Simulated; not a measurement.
Values are calculated unless marked as measured or tabulated.
Md LXXXII, configuration [Ar] 3d2.

Level of theory: scalar-relativistic Kohn-Sham, SCAN, spin-polarised, spherical densities, finite nucleus; open shells are filled with parallel spins first (spin-orbit coupling, left out, can overturn this in heavy ions); meta-GGA in the generalised Kohn-Sham scheme; Fermi nuclear charge, rms radius 5.89 fm (estimated from 0.836 A^(1/3) + 0.57 fm) (a radial shooting solver on a logarithmic mesh with Libxc functionals).

Energy parts (hartree):
| part | energy |
|---|---|
| total | -27397.4542 |
| kinetic | 35288.5328 |
| electron-nucleus | -64946.1557 |
| Hartree | 2549.4414 |
| exchange-correlation | -289.2727 |

Orbitals (lengths in bohr, moments of r in powers of bohr; <r^-3> diverges for s and p1/2; r(90%) holds 90 % of the orbital's charge):
| orbital | occ. | eigenvalue (hartree) | <r^2> | <r^-3> | r(90%) |
|---|---|---|---|---|---|
| 1s up | 1 | -5644.217 | 0.0001987 | - | 0.0221 |
| 1s down | 1 | -5644.197 | 0.0001987 | - | 0.0221 |
| 2s up | 1 | -1304.643 | 0.002893 | - | 0.0772 |
| 2s down | 1 | -1303.900 | 0.002890 | - | 0.0771 |
| 2p up | 3 | -1095.642 | 0.002724 | 72490 | 0.0772 |
| 2p down | 3 | -1094.972 | 0.002720 | 72600 | 0.0771 |
| 3s up | 1 | -504.3355 | 0.01717 | - | 0.179 |
| 3s down | 1 | -503.3504 | 0.01720 | - | 0.179 |
| 3p up | 3 | -445.1077 | 0.01857 | 20670 | 0.188 |
| 3p down | 3 | -444.1806 | 0.01861 | 20590 | 0.189 |
| 3d up | 2 | -407.4355 | 0.01499 | 2141 | 0.174 |

The highest occupied level is 3d up at -11086.9 eV. Spin moment in Bohr magnetons: 2. Summed over all electrons, <r^2> = 0.1984 bohr^2, which gives a Langevin (diamagnetic) susceptibility term of -0.157 x 10^-6 cm^3/mol. The spin density at the nucleus is -287 e/bohr^3 (1s -70, 2s -1181, 3s 964). The electron density at the nucleus is 1.485e+07 e/bohr^3 (large components only).

Empty levels of this run are not shown, since the potential may be unsettled where no density lies.

Run time: the run behind this took 0.14 s on one thread (processor not recorded).
